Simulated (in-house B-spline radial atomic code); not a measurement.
Successive ionisation energies of francium; each step leads to the configuration of the next row (after the last: [He] 2s2 2p1/2(2) 2p3/2(2)). Dirac energy differences include first-order Breit, QED and recoil terms. NIST's values go from ground level to ground level; the uncertainty of those that are theory runs from under 0.1 % in few-electron ions to several per cent in heavy many-electron ones. Computed with a radial B-spline atomic code at the basis-set limit: Dirac-Hartree-Fock, jj configuration that fills j = l - 1/2 first, finite nuclei.

A number in brackets counts the electrons of a j subshell.

```csv
ion,configuration,ionisation energy (eV),tabulated value (eV),tabulated kind,computed minus tabulated (eV),highest orbital,largest mean radius (bohr)
Fr67+,[Ar] 3d3/2(2),7847.1,7850,tabulated theory,-3,3d3/2,0.15663
Fr68+,[Ar] 3d3/2(1),?,?,tabulated theory,?,?,?
Fr69+,[Ne] 3s2 3p6,8495.3,8500,tabulated theory,-5,3p3/2,0.15504
Fr70+,[Ne] 3s2 3p1/2(2) 3p3/2(3),8646.6,8640,tabulated theory,7,3p3/2,0.15435
Fr71+,[Ne] 3s2 3p1/2(2) 3p3/2(2),?,?,tabulated theory,?,?,?
Fr72+,[Ne] 3s2 3p1/2(2) 3p3/2(1),8952.2,8950,tabulated theory,2,3p3/2,0.15308
Fr73+,[Ne] 3s2 3p1/2(2),9892.9,9890,tabulated theory,3,3p1/2,0.14865
Fr74+,[Ne] 3s2 3p1/2(1),10069.6,10070,tabulated theory,0,3p1/2,0.14815
Fr75+,[Ne] 3s2,?,?,tabulated theory,?,?,?
Fr76+,[Ne] 3s1,10584.1,10590,tabulated theory,-6,3s1/2,0.14712
Fr77+,[He] 2s2 2p6,22331.0,22330,tabulated theory,1,2p3/2,0.060545
Fr78+,[He] 2s2 2p1/2(2) 2p3/2(3),22742.2,22730,tabulated theory,12,2p3/2,0.060332
```

(1) Fill in the row of Fr68+.

(2) Fill in the row of Fr71+.

(3) Fill in the row of Fr75+.

(4) Where is the largest jump?

Results:

(1) ionisation energy (eV): 8022.2; tabulated value (eV): 8020; computed minus tabulated (eV): 2; highest orbital: 3d3/2; largest mean radius (bohr): 0.15583.

(2) ionisation energy (eV): 8798.9; tabulated value (eV): 8800; computed minus tabulated (eV): -1; highest orbital: 3p3/2; largest mean radius (bohr): 0.15371.

(3) ionisation energy (eV): 10418.3; tabulated value (eV): 10420; computed minus tabulated (eV): -2; highest orbital: 3s1/2; largest mean radius (bohr): 0.14766.

(4) From Fr76+ to Fr77+, by a factor of 2.11 (10584 to 22331 eV); the highest orbital goes from 3s1/2 to 2p3/2.

Time and hardware: 13 timed runs behind this needed 0.14 to 0.49 s of wall time each (median 0.22 s), on one thread (processor not recorded).
